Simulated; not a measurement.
`F[SiH2]O[SiH2]Cl` and `NCO[SiH2]Cl` differ in one atom or group.

PBE0-D4/def2-TZVP geometries, multiplicity 1. Each molecule was computed in one conformer, which needn't be the lowest.

```csv
property,`F[SiH2]O[SiH2]Cl`
"ideal-gas entropy at 298 K and 1 bar (rigid rotor, harmonic PBE0-D4/def2-TZVP) / J/(mol·K)",378
size of the dipole moment (PBE/def2-TZVPP) / D,1.26
LUMO energy (PBE0/def2-TZVPP) / eV,0.16
HOMO energy (PBE0/def2-TZVPP) / eV,-9.04
size of the dipole moment (ωB97M-V/def2-TZVPP) / D,1.33
LUMO energy (PBE/def2-TZVPP) / eV,-0.73
```

Problem. Give the same properties after the change, and the shifts. (An estimate is asked.)

Solution. Computed: 
```csv
property,`NCO[SiH2]Cl`,shift
"ideal-gas entropy at 298 K and 1 bar (rigid rotor, harmonic PBE0-D4/def2-TZVP) / J/(mol·K)",361,-17
size of the dipole moment (PBE/def2-TZVPP) / D,1.53,0.27
LUMO energy (PBE0/def2-TZVPP) / eV,0.56,0.40
HOMO energy (PBE0/def2-TZVPP) / eV,-7.82,1.22
size of the dipole moment (ωB97M-V/def2-TZVPP) / D,1.48,0.15
LUMO energy (PBE/def2-TZVPP) / eV,-0.30,0.43
```

With PBE0 the HOMO rises by 1.22 eV and the LUMO rises by 0.40 eV, so the gap narrows by about 0.82 eV. PBE moves the HOMO by 1.33 eV and ωB97M-V by 1.04 eV. The zero-point energy changes by 92.0 kJ/mol with +6 modes. Dipoles are sizes alone; their direction can turn. Modes under 60 cm⁻¹, often nearly free rotors, make the harmonic entropy too high.

Wall-clock times of runs on species here (9 to 11 atoms): PBE0-D4/def2-TZVPP single point (2 runs), 3.8 to 5 s each; B97M-V/def2-TZVPP single point (2 runs), 9.5 to 12 s each; PBE0-D4/def2-TZVP relaxation (2 runs), 72 s to 2.4 min each; PBE0-D4/def2-TZVP vibrational analysis (2 runs), 2.7 to 3.2 min each. They ran on 4 threads of Arm Neoverse N1 or Arm Neoverse V1 (where recorded). Some hosts were shared, so the times are rough. The program was a development build.
